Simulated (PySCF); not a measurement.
Positional isomers: naphthalene chloro+silyl. Gas-phase values, no solvent. Strings in code marks are SMILES.

The numbers are results of PBE-D3(BJ)/def2-TZVP // PBE0-D4/def2-SVP (PySCF 2.14.0), not measurements. All candidates: neutral, multiplicity 1. Excitations are Tamm–Dancoff values on a coarser integration grid. The basis has no diffuse functions, so Rydberg states are missing or too high.

* **S1 excitation (TDA)**: 3.89 eV
* **dipole moment**: 0.41 D
* **LUMO**: -2.50 eV

### Question
Say which member has these values.
(A) `[SiH3]c1cccc2c(Cl)cccc12`
(B) `[SiH3]c1ccc2ccc(Cl)cc2c1`
(C) `[SiH3]c1cc2ccccc2cc1Cl`
(D) `[SiH3]c1cc(Cl)c2ccccc2c1`

### Answer
A, `[SiH3]c1cccc2c(Cl)cccc12`. The others give `[SiH3]c1cc2ccccc2cc1Cl`: 3.89 eV, 2.16 D, -2.42 eV; `[SiH3]c1ccc2ccc(Cl)cc2c1`: 3.89 eV, 1.30 D, -2.43 eV; `[SiH3]c1cc(Cl)c2ccccc2c1`: 3.98 eV, 1.57 D, -2.42 eV
